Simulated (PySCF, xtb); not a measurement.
C3H8N, SMILES NC([CH2])C, multiplicity 2. The values are those of a single conformer.

Harmonic wavenumbers (cm⁻¹) from GFN2-xTB (xtb) at its own minimum, in rising order: 158, 206, 284, 324, 362, 450, 559, 871, 912, 929, 961, 1004, 1102, 1160, 1200, 1294, 1327, 1398, 1410, 1487, 1493, 1548, 2923, 3030, 3048, 3051, 3114, 3155, 3376, 3413.

Question: What does PBE0-D3(BJ)/def2-SVP in PySCF give at its own minimum? (The exact figures need the calculation; the answer reports its results.)

Answer: 175, 259, 293, 335, 393, 452, 570, 852, 889, 908, 964, 1039, 1133, 1170, 1247, 1345, 1368, 1409, 1436, 1459, 1469, 1633, 3049, 3058, 3142, 3144, 3170, 3263, 3510, 3597. Paired by order, the mean absolute difference is 47 cm⁻¹ and the zero-point energies are 65.1 and 66.8 kcal/mol.
